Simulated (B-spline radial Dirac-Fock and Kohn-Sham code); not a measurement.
**Compton profile of Np⁸⁷⁺**

System: neptunium as Np⁸⁷⁺, configuration [He] 2s2 2p2.

These are calculated numbers from a B-spline atomic structure program; the model is the impulse approximation on Dirac-Fock densities. pz is in atomic units of momentum; subshell profiles are per electron, for a selection of subshells; open shells are spread over both j values by their weights.

```tsv
pz	J total	J 1s1/2	J 2s1/2	J 2p3/2
7.3	0.08522	0.00717	0.0219	0.0143
10	0.07969	0.00708	0.0194	0.0141
15	0.06726	0.00686	0.0141	0.0133
21	0.05180	0.00650	0.00827	0.0115
30	0.03341	0.00582	0.00299	0.00785
43	0.01887	0.00471	0.000815	0.00361
62	0.01013	0.00321	0.000642	0.000988
88	0.005043	0.00178	0.000467	0.000184
```

Q: What is the peak value J(0), and which subshell contributes most to it?

A: J(0) = 0.09222. The 2s1/2 subshell gives the largest part, 55 %.

Mean momentum ⟨p⟩ by subshell (a.u.): 1s1/2 114, 2s1/2 41.9, 2p1/2 54.0, 2p3/2 43.6.
